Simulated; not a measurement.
All-electron atom: Hf4+ in [Xe] 4f14 (the NIST ground configuration).

Method: scalar-relativistic Kohn-Sham, LB94 model potential, spin-polarised, spherical densities, finite nucleus; Fermi nuclear charge, rms radius 5.347 fm; computed with a radial shooting solver on a logarithmic mesh with Libxc functionals.

Energy parts (Ry):
part                   energy
kinetic            33109.9308
electron-nucleus  -74272.6154
Hartree            11629.1869
(The LB94 potential has no energy functional, so no total or exchange-correlation energy is given.)

Orbitals (lengths in bohr, moments of r in powers of bohr; r(max) is where P^2 peaks; r(90%) holds 90 % of the orbital's charge):
orbital,occ.,eigenvalue (Ry),r(90%),r(max),<r^4>,<r^2>
1s,2,-4817.303,0.0345,0.01190,6.583e-07,0.0004937
2s,2,-828.0604,0.124,0.06800,0.00009992,0.007614
2p,6,-728.1156,0.117,0.05560,0.00007745,0.006257
3s,2,-191.9564,0.305,0.1921,0.003698,0.04960
3p,6,-162.0580,0.311,0.1897,0.003942,0.05017
3d,10,-126.5514,0.293,0.1544,0.003053,0.04164
4s,2,-41.41415,0.674,0.4374,0.08959,0.2483
4p,6,-31.65358,0.725,0.4586,0.1194,0.2826
4d,10,-19.00607,0.804,0.4718,0.1798,0.3328
5s,2,-8.62309,1.61,1.008,2.914,1.408
5p,6,-6.23816,1.90,1.147,5.526,1.916
4f,14,-5.04971,1.11,0.4550,0.7722,0.5592
5d,0,-3.51085,2.64,1.525,20.42,3.614
6s,0,-3.19924,3.51,2.355,66.26,6.917
6p,0,-2.55493,4.08,2.751,121.2,9.332
5f,0,-1.70455,4.66,2.811,195.8,11.40

The highest occupied level is 4f at -68.705 eV. The electron density at the nucleus is 1.283e+06 e/bohr^3 (large components only). The density falls to 0.001 e/bohr^3 at r = 2.87 bohr. Summed over all electrons, <r^2> = 28.53 bohr^2, which gives a Langevin (diamagnetic) susceptibility term of -22.6 x 10^-6 cm^3/mol.

The calculation behind this took 14 s (wall time) on one thread (processor not recorded).
